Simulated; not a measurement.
One change: `[CH3][Zr]12345678([F])([C@H]9[C@@H]1[C@@H]2[C@@H]3[C@H]94)[C@H]1[C@@H]5[C@@H]6[C@@H]7[C@H]18` becomes `[CH3][Zr]12345678([OH])([C@H]9[C@@H]1[C@@H]2[C@@H]3[C@H]94)[C@H]1[C@@H]5[C@@H]6[C@@H]7[C@H]18`.

PBE0-D4/def2-TZVP geometries, multiplicity 1. Each molecule was computed in one conformer, which needn't be the lowest.

Elements past krypton have def2 core potentials.

| property | `[CH3][Zr]12345678([F])([C@H]9[C@@H]1[C@@H]2[C@@H]3[C@H]94)[C@H]1[C@@H]5[C@@H]6[C@@H]7[C@H]18` |
| --- | --- |
| HOMO–LUMO gap (PBE0/def2-TZVPP) / eV | 5.98 |
| size of the dipole moment (ωB97M-V/def2-TZVPP) / D | 2.57 |
| HOMO energy (B3LYP/def2-TZVPP) / eV | -6.69 |
| LUMO energy (ωB97M-V/def2-TZVPP) / eV | 1.09 |
| LUMO energy (B3LYP/def2-TZVPP) / eV | -1.14 |
| HOMO–LUMO gap (ωB97M-V/def2-TZVPP) / eV | 10.04 |

Problem. Give the same properties after the change, and the shifts. (An estimate is asked.)

Solution. Computed: 
```csv
property,`[CH3][Zr]12345678([OH])([C@H]9[C@@H]1[C@@H]2[C@@H]3[C@H]94)[C@H]1[C@@H]5[C@@H]6[C@@H]7[C@H]18`,shift
HOMO–LUMO gap (PBE0/def2-TZVPP) / eV,6.09,0.11
size of the dipole moment (ωB97M-V/def2-TZVPP) / D,2.06,-0.51
HOMO energy (B3LYP/def2-TZVPP) / eV,-6.46,0.23
LUMO energy (ωB97M-V/def2-TZVPP) / eV,1.03,-0.06
LUMO energy (B3LYP/def2-TZVPP) / eV,-0.80,0.34
HOMO–LUMO gap (ωB97M-V/def2-TZVPP) / eV,9.78,-0.26
```

With PBE0 the HOMO rises by 0.23 eV and the LUMO rises by 0.33 eV, so the gap widens by about 0.10 eV. PBE moves the HOMO by 0.26 eV and ωB97M-V by 0.20 eV. Dipoles are sizes alone; their direction can turn.

B3LYP here is the variant with VWN-RPA as its local correlation; programs differ in this.

Positive LUMOs are unbound, so they and the gaps depend on the basis.

Wall times of runs on species here (26 to 27 atoms): PBE0-D4/def2-TZVPP single point (2 runs), 2.3 to 12 s each; B97M-V/def2-TZVPP single point (2 runs), 3.4 to 13 s each; wB97M-V/def2-TZVPP single point (2 runs), 4.7 to 12 s each; PBE0-D4/def2-TZVP relaxation (2 runs), 70 to 95 s each. They ran on one NVIDIA H100 GPU, with 11 threads of AMD EPYC 7R13. The hosts were shared with other jobs. The program was a development build.
